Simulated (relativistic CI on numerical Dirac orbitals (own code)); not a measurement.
# Level scheme of Rf10+

Calculated at this level of theory: Dirac-Coulomb-Breit CI, separate exchange-only KLI orbitals for each configuration, model QED, unscaled Slater integrals (own radial code, finite nucleus).

Configuration list (outside the closed core [Xe] 4f14 5d10): 5f⁸6s²6p⁶, 5f¹⁰6s²6p⁴, 5f⁹6s²6p⁵, 5f¹⁰6s6p⁵, 5f¹⁰6p⁶, 5f⁹6s6p⁶, 5f⁷6s²6p⁶6d, 5f⁶6s²6p⁶7s², 5f⁸6s6p⁶7s, 5f⁸6p⁶7s². Levels of other configurations are missing.

| No. | Configuration | Term | J | E (eV) | % | Next component (%) | jj configuration (%) |
| --- | --- | --- | --- | --- | --- | --- | --- |
| 1 | 5f¹⁰6s²6p⁴ | ⁷K | 10 | 0.0000 | 53 | 37 ⁵L | 5f7/2^4 6p3/2^2 (82) |
| 2 | 5f¹⁰6s²6p⁴ | ⁵K | 9 | 1.4461 | 38 | 33 ⁷I | 5f7/2^4 6p3/2^2 (72) |
| 3 | 5f¹⁰6s²6p⁴ | ⁵I | 8 | 1.7710 | 49 | 15 ³K | 5f7/2^4 6p3/2^2 (78) |
| 4 | 5f¹⁰6s²6p⁴ | ⁵H | 7 | 1.8533 | 39 | 24 ³I | 5f7/2^4 6p3/2^2 (85) |
| 5 | 5f¹⁰6s²6p⁴ | ⁵G | 6 | 2.9305 | 30 | 25 ³H | 5f7/2^4 6p3/2^2 (81) |
| 6 | 5f¹⁰6s²6p⁴ | ³P | 0 | 2.9391 | 60 | 20 ⁵D | 5f7/2^4 6p3/2^2 (94) |
| 7 | 5f¹⁰6s²6p⁴ | ³D | 3 | 3.2098 | 26 | 16 ³F | 5f7/2^4 6p3/2^2 (90) |
| 8 | 5f¹⁰6s²6p⁴ | ³F | 4 | 3.2622 | 26 | 22 ⁵D | 5f7/2^4 6p3/2^2 (88) |
| 9 | 5f¹⁰6s²6p⁴ | ⁵H | 7 | 3.4061 | 34 | 23 ⁷G | 5f7/2^4 6p3/2^2 (72) |
| 10 | 5f¹⁰6s²6p⁴ | ⁵I | 8 | 3.4096 | 32 | 20 ⁷H | 5f7/2^4 6p3/2^2 (70) |
| 11 | 5f¹⁰6s²6p⁴ | ⁷K | 9 | 3.5990 | 36 | 27 ⁵L | 5f5/2^5 5f7/2^5 6p3/2^2 (78) |
| 12 | 5f¹⁰6s²6p⁴ | ⁵G | 6 | 3.6998 | 30 | 19 ³H | 5f7/2^4 6p3/2^2 (66) |
| 13 | 5f¹⁰6s²6p⁴ | ⁵H | 7 | 3.9022 | 22 | 19 ⁷I | 5f5/2^5 5f7/2^5 6p3/2^2 (44) |
| 14 | 5f¹⁰6s²6p⁴ | ⁵I | 8 | 3.9871 | 28 | 20 ⁷K | 5f5/2^5 5f7/2^5 6p3/2^2 (65) |
| 15 | 5f¹⁰6s²6p⁴ | ³G | 5 | 4.0446 | 27 | 18 ⁵F | 5f7/2^4 6p3/2^2 (80) |
| 16 | 5f¹⁰6s²6p⁴ | ⁵G | 6 | 4.2184 | 26 | 17 ³H | 5f7/2^4 6p3/2^2 (59) |
| 17 | 5f¹⁰6s²6p⁴ | ⁵G | 6 | 4.4818 | 25 | 23 ³H | 5f7/2^4 6p3/2^2 (62) |
| 18 | 5f¹⁰6s²6p⁴ | ⁵D | 4 | 4.5437 | 23 | 19 ³F | 5f7/2^4 6p3/2^2 (64) |
| 19 | 5f¹⁰6s²6p⁴ | ⁵F | 5 | 4.5448 | 21 | 18 ⁵G | 5f7/2^4 6p3/2^2 (56) |
| 20 | 5f¹⁰6s²6p⁴ | ⁵I | 7 | 4.6678 | 27 | 17 ³I | 5f5/2^5 5f7/2^5 6p3/2^2 (61) |
| 21 | 5f¹⁰6s²6p⁴ | ³G | 3 | 4.7803 | 17 | 17 ³D | 5f7/2^4 6p3/2^2 (76) |
| 22 | 5f¹⁰6s²6p⁴ | ³F | 4 | 4.7932 | 23 | 18 ³G | 5f7/2^4 6p3/2^2 (71) |
| 23 | 5f¹⁰6s²6p⁴ | ³P | 1 | 4.8505 | 26 | 20 ³D | 5f7/2^4 6p3/2^2 (87) |
| 24 | 5f¹⁰6s²6p⁴ | ⁵I | 8 | 4.8870 | 30 | 26 ³K | 5f7/2^4 6p3/2^2 (46) |
| 25 | 5f¹⁰6s²6p⁴ | ⁵H | 6 | 4.9131 | 15 | 14 ³H | 5f5/2^5 5f7/2^5 6p3/2^2 (57) |
| 26 | 5f¹⁰6s²6p⁴ | ⁷H | 5 | 5.1241 | 17 | 17 ⁵G | 5f5/2^5 5f7/2^5 6p3/2^2 (57) |
| 27 | 5f¹⁰6s²6p⁴ | ⁵G | 4 | 5.2708 | 17 | 14 ⁷H | 5f7/2^4 6p3/2^2 (42) |
| 28 | 5f¹⁰6s²6p⁴ | ⁵L | 10 | 5.2891 | 31 | 29 ³M | 5f5/2^5 5f7/2^5 6p3/2^2 (72) |
| 29 | 5f¹⁰6s²6p⁴ | ³D | 2 | 5.3828 | 17 | 15 ³P | 5f7/2^4 6p3/2^2 (74) |
| 30 | 5f¹⁰6s²6p⁴ | ⁵G | 3 | 5.3981 | 16 | 14 ³F | 5f7/2^4 6p3/2^2 (56) |
| 31 | 5f¹⁰6s²6p⁴ | ⁷D | 4 | 5.4126 | 16 | 15 ⁵F | 5f7/2^4 6p3/2^2 (46) |
| 32 | 5f¹⁰6s²6p⁴ | ³D | 2 | 5.5229 | 19 | 14 ⁵F | 5f7/2^4 6p3/2^2 (65) |
| 33 | 5f¹⁰6s²6p⁴ | ⁷G | 7 | 5.5384 | 33 | 19 ⁵H | 5f5/2^5 5f7/2^5 6p3/2^2 (72) |
| 34 | 5f¹⁰6s²6p⁴ | ⁵F | 5 | 5.5455 | 22 | 21 ³G | 5f7/2^4 6p3/2^2 (54) |
| 35 | 5f¹⁰6s²6p⁴ | ⁵G | 6 | 5.7194 | 21 | 17 ⁵I | 5f5/2^5 5f7/2^5 6p3/2^2 (65) |
| 36 | 5f¹⁰6s²6p⁴ | ³H | 6 | 5.7947 | 22 | 19 ⁵G | 5f7/2^4 6p3/2^2 (52) |
| 37 | 5f¹⁰6s²6p⁴ | ⁵K | 9 | 5.8096 | 29 | 21 ³L | 5f5/2^5 5f7/2^5 6p3/2^2 (77) |
| 38 | 5f¹⁰6s²6p⁴ | ⁵D | 4 | 5.8247 | 16 | 16 ³F | 5f5/2^5 5f7/2^5 6p3/2^2 (46) |
| 39 | 5f¹⁰6s²6p⁴ | ⁵H | 5 | 5.8436 | 19 | 12 ⁵F | 5f5/2^5 5f7/2^5 6p3/2^2 (60) |
| 40 | 5f¹⁰6s²6p⁴ | ⁵D | 3 | 5.9150 | 19 | 15 ³D | 5f5/2^5 5f7/2^5 6p3/2^2 (44) |
| 41 | 5f¹⁰6s²6p⁴ | ⁵G | 2 | 5.9726 | 23 | 18 ³F | 5f7/2^4 6p3/2^2 (47) |
| 42 | 5f¹⁰6s²6p⁴ | ⁵G | 5 | 6.1825 | 19 | 18 ⁷F | 5f5/2^5 5f7/2^5 6p3/2^2 (65) |
| 43 | 5f¹⁰6s²6p⁴ | ³P | 1 | 6.2389 | 26 | 25 ⁵D | 5f5/2^5 5f7/2^5 6p3/2^2 (88) |
| 44 | 5f¹⁰6s²6p⁴ | ⁵K | 7 | 6.2639 | 18 | 18 ⁵I | 5f5/2^5 5f7/2^5 6p3/2^2 (82) |
| 45 | 5f¹⁰6s²6p⁴ | ⁵I | 8 | 6.2791 | 27 | 21 ⁷H | 5f5/2^5 5f7/2^5 6p3/2^2 (76) |

Energies count from the lowest computed level. Filled j subshells are mostly left out of the jj labels.

The mean weight of the leading LS term, summed over parents, in these 45 levels is 26 %, and that of the leading jj configuration (from the same eigenvectors) 67 %, so jj coupling describes them better and the LS labels are nominal.

At this charge transitions that keep the count of f electrons are usually good to a few per cent. Terms inside the open d or f shell come out 10 to 20 % too wide with unscaled integrals. Levels and lines within the n = 5 or 6 shells can be off by up to 10 % or somewhat more, and those that change n by about 2 %, since core polarisation is missing. Levels that differ in their count of f electrons can be misplaced by several ten thousand cm⁻¹, since the correlation energy of f electrons is missing or only estimated; rates across such gaps can be off by orders of magnitude. The computed lowest level isn't the tabulated ground level, which NIST ASD gives as 5f8 7F6; for such ions that label comes from theory and may be the wrong one.

LS names give the leading component of a level, which can be under half, so a name can repeat, a term be missing and a line seem to break the LS rules.

Run time: the calculation behind this took 25 s on one thread (processor not recorded).
